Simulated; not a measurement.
Reactions of `OC([SiH3])[SiH2]Cl`.

Calculated with an electronic-structure code (gas phase, PBE0-D4/def2-TZVP geometries, no zero-point term in ΔE). CBS: MP2 limit from def2 TZ/QZ plus the TZ coupled-cluster correction, frozen cores. This one scheme is used for every species. Double bonds are as drawn, so ΔE can hold a change between cis and trans. DFT in def2-TZVPP. Elements past krypton have def2 core potentials. For As, Ge, Mo, Se, Sn outer-core shells are correlated without core-valence functions, which leaves a few kJ/mol of doubt a bond. Scalar relativity is left out up to krypton. Each species was taken in one conformer, which may not be the lowest.

```
                                                                                              reaction  ωB97X-V (kJ/mol)  PBE0-D4 (kJ/mol)  HF/CBS(def2) (kJ/mol)  ωB97M-V (kJ/mol)  CCSD(T)/CBS(def2) (kJ/mol)
                           `OC([SiH3])[SiH2]Cl` + `BO[SiH](O)F` → `O[SiH](F)O[SiH2]Cl` + `BC(O)[SiH3]`                -7               -10                     -7               -10                          -9
                             `OC([SiH3])[SiH2]Cl` + `NC(Cl)=[Se]` → `[SiH3]NC(Cl)=[Se]` + `OC[SiH2]Cl`               -51               -48                    -62               -51                         -55
                     `OC([SiH3])[SiH2]Cl` + `[CH3][GeH2][Cl]` → `[CH3][GeH2][SiH2]Cl` + `OC([SiH3])Cl`               109               102                    122               112                         107
                           `OC([SiH3])[SiH2]Cl` + `O/C=C/[SiH3]` → `O/C=C/[SiH2][SiH3]` + `OC[SiH2]Cl`                -4               -12                     -2                 2                          -2
                                                             `OC([SiH3])[SiH2]Cl` → `C[SiH2]O[SiH2]Cl`              -324              -314                   -367              -327                        -333
                                              `OC([SiH3])[SiH2]Cl` + HCl → `OC([SiH3])Cl` + `[SiH3]Cl`                41                44                     27                44                          45
                                       `OC([SiH3])[SiH2]Cl` + `CB(C)S` → `CB(S)C[SiH3]` + `OC[SiH2]Cl`               -15               -17                    -18               -15                         -16
                         `OC([SiH3])[SiH2]Cl` + `C=[CH][SnH3]` → `C=C[SiH2]Cl` + `O[CH]([SiH3])[SnH3]`                 2                 0                     -2                 2                          -2
                                       `OC([SiH3])[SiH2]Cl` + arsine → `OC([SiH3])[AsH2]` + `[SiH3]Cl`                30                31                     23                32                          27
`OC([SiH3])[SiH2]Cl` + `[NH2][Mo](=[O])([OH])=[S]` → `O[SiH2]C(O)[SiH3]` + `[NH2][Mo](=[O])(=[S])[Cl]`               -25               -27                    -37               -28                         -37
```

Largest T1 diagnostic: 0.025, for `[NH2][Mo](=[O])([OH])=[S]`.

Wall times of runs on species here (2 to 14 atoms): PBE0-D4/def2-TZVPP single point (25 runs), 0.2 to 7.5 s each; wB97X-V/def2-TZVPP single point (25 runs), 0.6 to 18 s each; B97M-V/def2-TZVPP single point (19 runs), 0.7 to 20 s each; PBE0-D4/def2-TZVP relaxation (25 runs), 0.65 s to 3.2 min each; CCSD(T)/def2-TZVPP single point (25 runs), 0.25 s to 15 min each; PBE0-D4/def2-TZVP vibrational analysis (19 runs), 1.5 s to 5.6 min each. They ran on 2 to 4 threads of various AMD EPYC, Arm Neoverse and Intel Xeon processors (where recorded). Some hosts were shared, so the times are rough. The program was a development build.
